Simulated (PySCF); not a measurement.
# Correlation energy of Ra (radium, neutral)

[Rn] 6d2, high-spin 3F determinant (an excited configuration). All numbers are calculated (PySCF 2.14, scalar relativity by spin-free X2C-1e, in ANO-RCC-VTZP). Frozen: [Xe] 4f14 5d10; 10 electrons correlated.

```json
{"level": "CCSD", "correlation energy (mhartree)": "-181.80"}
{"level": "(T)", "correlation energy (mhartree)": "-5.38"}
{"level": "CCSD(T)", "correlation energy (mhartree)": "-187.18"}
```

Diagnostics: T1 = 0.0081, D1 = 0.0170, largest double amplitude 0.027.

Problem. Is a single reference adequate?

Solution. Yes, within this model without spin-orbit coupling: T1 lies below 0.03 and no double amplitude reaches 0.07.
